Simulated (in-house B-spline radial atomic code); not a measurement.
Spin-orbit splittings of orbital energies (j = l + 1/2 less j = l - 1/2) and ratios of mean radii (lower j over upper j) along the 12-electron series, configuration [Ne] 3s2. Computed with a radial B-spline atomic code at the basis-set limit: Dirac-Hartree-Fock, average of the configuration, finite nuclei.

For ions that NIST doesn't list, the configuration is carried over from the isoelectronic series.

```
   ion    Z  splitting of 2p (eV)  radius ratio of 2p
 Md89+  101               6331.98             0.77566
 No90+  102                     ?                   ?
 Lr91+  103               7019.71             0.76414
 Rf92+  104               7389.75             0.75818
 Db93+  105               7778.49             0.75209
 Sg94+  106               8186.99             0.74587
 Bh95+  107               8616.36              0.7395
 Hs96+  108               9067.92             0.73297
 Mt97+  109                9542.4             0.72631
 Ds98+  110               10041.7             0.71949
 Rg99+  111               10567.7              0.7125
Cn100+  112               11121.3             0.70535
Fl102+  114               12319.5             0.69052
Mc103+  115                     ?                   ?
Lv104+  116               13652.5             0.67493
Ts105+  117                     ?                   ?
Og106+  118               15139.2             0.65854
```

Question: Fill in the row of No90+.

Answer: splitting of 2p (eV): 6667.52; radius ratio of 2p: 0.76996.

Question: Fill in the row of Mc103+.

Answer: splitting of 2p (eV): 12968.2; radius ratio of 2p: 0.68282.

Question: Fill in the row of Ts105+.

Answer: splitting of 2p (eV): 14375.3; radius ratio of 2p: 0.66684.

Question: With what power of Z does the column «splitting of 2p (eV)» change over this range?

Answer: A fit of the logarithm of its size against log Z from Z = 101 to 118 has slope 5.60. An unscreened hydrogenic electron would give 4 at low Z; screening makes the apparent power larger near the neutral end, and relativity raises it again at high Z.

Timing: 17 timed runs behind this needed 0.23 to 0.62 s of wall time each (median 0.36 s), on one thread (processor not recorded).
